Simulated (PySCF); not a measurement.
## Ac(73+) (actinium, charge +73): UHF calculation

Configuration: [Ne] 3s2 3p4, high-spin 3P determinant. Calculation: PySCF 2.14, in an even-tempered Gaussian basis (17 s from 23 bohr⁻², ratio 2.5; 13 p from 30 bohr⁻², ratio 2.5; 4 d from 120 bohr⁻², ratio 2.7; 4 f from 180 bohr⁻², ratio 2.7); scalar relativity by spin-free X2C-1e.

```json
{
  "Total energy": "-19030.006109 hartree",
  "One-electron energy": "-20477.0721 hartree",
  "Hartree (Coulomb) energy": "1667.5364 hartree",
  "Exchange energy": "-220.4704 hartree",
  "⟨S²⟩": "2.0002",
  "⟨L²⟩": "2.000",
  "Sum of ⟨r⟩": "1.339 bohr",
  "Sum of ⟨r²⟩": "0.1771 bohr²",
  "Traceless quadrupole moment −½Σ⟨3z² − r²⟩ along its main axis": "-0.00985 e·bohr²"
}
```

| shell | electrons | mean orbital energy (hartree) | spread (hartree) | rms radius, mean of both spins (bohr) |
| --- | --- | --- | --- | --- |
| 1s α | 1 | -4186.07350 | 0 | 0.0161 |
| 1s β | 1 | -4185.33203 | 0 | 0.0161 |
| 2s α | 1 | -964.52637 | 0 | 0.0642 |
| 2s β | 1 | -964.06945 | 0 | 0.0642 |
| 2p α | 3 | -852.16098 | 0.51452 | 0.0599 |
| 2p β | 3 | -851.26291 | 0.46943 | 0.0599 |
| 3s α | 1 | -384.99422 | 0 | 0.155 |
| 3s β | 1 | -382.34863 | 0 | 0.155 |
| 3p α | 3 | -351.63308 | 0.74975 | 0.157 |
| 3p β | 1 | -350.42502 | 0 | 0.157 |

Spin-orbit coupling is strong in this species (close to jj coupling), so the high-spin LS determinant is a model state, not a physical level.

Densities and radii are taken from the X2C orbitals without a picture-change correction, which distorts them close to the nucleus.

Spin-orbit constants ζ (cm⁻¹) from the X2C one-electron operator on these orbitals: bare nucleus, nucleus screened by l(l+1)(2l+1)/3 electrons, and screened by the Breit-Pauli mean field of the electrons.

```
shell      bare  screened nucleus  mean field
   2p  16000000          15640000    15540000
   3p   4289000           4192000     4173000
```

To first order the Landé constant is A = -2086000 cm⁻¹, so the lowest level has J = 2 and lies 259 eV below the centre of the term. This holds in LS coupling only, and this species is close to jj coupling.
